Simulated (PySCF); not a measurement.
Symmetry of computed structures. Computed with PBE0/pcSseg-1 in PySCF (dipole) on a GFN2-xTB geometry, gas phase. The symmetry is that of the one conformer found, every atom within 0.08 Å of its image; none is proved a minimum here.

**Question.** What symmetry has `[CH2:1]1[CH2:2][CH2:3][C@@H:4]2[CH2:5][CH2:6][CH2:7][C@H:8]2[CH2:9]1` with C9–C1–C2–C3 56°, C1–C2–C3–C4 -56°, C2–C3–C4–C5 176°, C3–C4–C5–C6 -158°?

**Answer.** C2; asymmetric top; symmetry number 2; 2 operations, which sort the 25 atoms into 13 sets; this conformer is chiral (no improper operation); dipole 0.10 D; heavy atoms equivalent by symmetry: C1/C2, C3/C9, C4/C8, C5/C7.

**Question.** Point group, rotor type and polarity of `[Cl:1][CH:2]=[C:3]1[CH2:4][CH2:5]1`?

**Answer.** Cs; near-prolate asymmetric top; symmetry number 1; 2 operations, which sort the 10 atoms into 8 sets; dipole 2.08 D, in the ab plane, which is the mirror; heavy atoms equivalent by symmetry: none.

**Question.** What symmetry has `[cH:1]1[cH:2][n:3][nH:4][cH:5]1`?

**Answer.** Cs; near-oblate asymmetric top; symmetry number 1; 2 operations, which sort the 9 atoms into 9 sets; dipole 2.29 D, in the ab plane, which is the mirror; A, B, C = 9729, 9652, 4845 MHz; heavy atoms equivalent by symmetry: none.

**Question.** `[SiH4]` (silane): symmetry, top, dipole?

**Answer.** Td; spherical top; symmetry number 12; 24 operations, which sort the 5 atoms into 2 sets; dipole forbidden by symmetry (computed 0.00 D).

**Question.** Point group, rotor type and polarity of `[CH3:1][C:2]([CH3:3])([CH3:4])[CH2:5][n:6]1[cH:7][p:8][cH:9][n:10]1` with C2–C5–N6–C7 93°?

**Answer.** C1; near-prolate asymmetric top; symmetry number 1; this conformer is chiral (no improper operation); dipole 2.88 D; A, B, C = 2662, 682.0, 635.4 MHz.

Cost: 5 timed runs behind this (PBE0/pcSseg-1 NMR shielding; inputs of 5 to 25 atoms) needed 1.7 to 59 s of wall time each (median 9.9 s), on one thread of Arm Neoverse V1 or Arm Neoverse V2 (where recorded). Some hosts were shared with other jobs.
